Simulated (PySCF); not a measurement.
Telling isomers of C7H13NOSi apart by NMR

A single conformation, relativity neglected, isolated molecule, one averaged value for each set of equivalent atoms. Shieldings: GIAO PBE0/pcSseg-1; coordinates at the GFN2-xTB level; PySCF 2.14.

Scale: TMS for 1H (σref 31.72), 13C (σref 186.93) (reference shieldings calculated alike). Where no couplings were computed, multiplicities follow the n + 1 count of equivalent neighbours, and m marks all less simple cases (inequivalent or close neighbours, rings, F or P nearby). Shifts are as computed. Against solution values, carbons near 30 ppm lie about +3 ppm off and those near 130 ppm about +5 ppm. Of 1309 compounds with measured shifts, 239 miss one by over three times the rms of a fit or turn the order of signals round; such compounds aren't used in these exercises. OH and NH positions are gas-phase values without hydrogen bonding to other molecules.

(1) Tabulate the signals of `CC(C)(C)[C@]([SiH3])(C#N)C=O`, `C/C=C(/C#N)O[SiH2]C(C)C`, `C=C(C)CC(=O)C(=C)[SiH2]N`, `C/N=C/[C@@]1([SiH3])C[C@@H]1C(C)=O` and their relative energies.

(2) What is the quickest way to tell CC(C)(C)[C@]([SiH3])(C#N)C=O from C/C=C(/C#N)O[SiH2]C(C)C?

(3) What is the quickest way to tell CC(C)(C)[C@]([SiH3])(C#N)C=O from C/N=C/[C@@]1([SiH3])C[C@@H]1C(C)=O?

(4) What is the quickest way to tell C/C=C(/C#N)O[SiH2]C(C)C from C=C(C)CC(=O)C(=C)[SiH2]N?

Results:

(1) 
```json
{"SMILES": "CC(C)(C)[C@]([SiH3])(C#N)C=O", "carbon types": "3×C 1×CH 3×CH3", "δC": "203.3, 124.3, 53.3, 37.5, 29.5", "δH": "10.11 (s, 1H), 4.16 (s, 3H), 1.40 (s, 9H)", "E rel. (kcal/mol)": "19.3"}
{"SMILES": "C/C=C(/C#N)O[SiH2]C(C)C", "carbon types": "2×C 2×CH 3×CH3", "δC": "135.3, 131.6, 120.5, 19.7, 18.4, 14.6", "δH": "6.03 (q, 1H), 5.08 (d, 2H), 2.05 (d, 3H), 1.29 (d, 6H), 0.79 (m, 1H)", "E rel. (kcal/mol)": "0.0"}
{"SMILES": "C=C(C)CC(=O)C(=C)[SiH2]N", "carbon types": "3×C 3×CH2 1×CH3", "δC": "216.8, 161.0, 150.0, 134.0, 120.1, 56.3, 26.9", "δH": "6.22 (br s, 1H), 5.95 (br s, 1H), 5.30 (br s, 1H), 5.16 (s, 2H), 5.06 (br s, 1H), 3.38 (s, 2H), 2.05 (s, 3H), 0.38 (br s, 2H)", "E rel. (kcal/mol)": "11.4"}
{"SMILES": "C/N=C/[C@@]1([SiH3])C[C@@H]1C(C)=O", "carbon types": "2×C 2×CH 1×CH2 2×CH3", "δC": "218.3, 172.1, 50.7, 37.2, 36.5, 32.9, 24.0", "δH": "8.25 (s, 1H), 4.30 (s, 3H), 3.59 (s, 3H), 3.04 (m, 1H), 2.41 (s, 3H), 1.53 (m, 1H), 0.99 (m, 1H)", "E rel. (kcal/mol)": "28.0"}
```

Energies are electronic energies at PBE0/pcSseg-1 on these geometries, without zero-point or thermal terms, each for the one conformer computed, which needn't be the lowest.

(2) Count the carbon signals: 5 against 6. The first has an aldehyde carbonyl carbon (CH) at 203.3 ppm, the second a β carbon of an enol-ether or enamine type C=C (CH) at 135.3 ppm. In the proton spectra the most deshielded non-exchanging signals are 10.11 (s, 1H) and 6.03 (q, 1H).

(3) Count the carbon signals: 5 against 7. The first has a nitrile carbon (C) at 124.3 ppm, the second a ketone carbonyl carbon (C) at 218.3 ppm. Their most deshielded carbons lie at 203.3 and 218.3 ppm. In the proton spectra the most deshielded non-exchanging signals are 10.11 (s, 1H) and 8.25 (s, 1H).

(4) Count the carbon signals: 6 against 7. The first has a β carbon of an enol-ether or enamine type C=C (CH) at 135.3 ppm, the second a ketone carbonyl carbon (C) at 216.8 ppm.

Cost: 4 timed runs behind this (PBE0/pcSseg-1 NMR shielding; inputs of 23 atoms) took 88 s to 3.2 min of wall time each, on one thread of various Arm Neoverse and Intel Xeon processors. The hosts were shared, so the times are rough.
